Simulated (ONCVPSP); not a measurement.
Fr (Z = 87): ONCV pseudisation with PBEsol, scalar-relativistic reference atom.

```json
{
 "Element": "francium",
 "Generator": "ONCVPSP 4.0.1",
 "Type": "optimised norm-conserving Vanderbilt (ONCV)",
 "Functional": "PBEsol",
 "Relativity": "scalar-relativistic",
 "Frozen core": "[Rn]",
 "Valence charge": "1",
 "Reference configuration": "7s1",
 "Partial waves": "7s: rc 3.50 bohr, ncon 3, nbas 6, qcut 2.4 1/bohr, 2 projectors, debl 2.9 Ha; p scattering state at 0.04 Ha: rc 3.10 bohr, ncon 4, nbas 7, qcut 2.7 1/bohr, 2 projectors, debl 3.2 Ha; d scattering state at 0.02 Ha: rc 3.10 bohr, ncon 4, nbas 8, qcut 3.6 1/bohr, local",
 "Local potential": "the d channel",
 "Core correction": "none"
}
```

All-electron outer shells of the reference configuration (PBEsol, scalar-relativistic, ld1.x):

| shell | level (eV) | outermost node (bohr) | outermost maximum (bohr) |
| --- | --- | --- | --- |
| 7s | -2.17 | 2.12 | 4.58 |

(1) Does this generation succeed?

## Answers

(1) No. ONCVPSP 4.0.1 stopped with "ERROR pspot: first pseudo wave function has node, program will stop": the optimised pseudo-wave of the first projector has a node, so the radial equation cannot be inverted for a potential. It happened in the p channel.

The ONCVPSP run behind this lasted 1.2 s of wall time on one thread (processor not recorded).
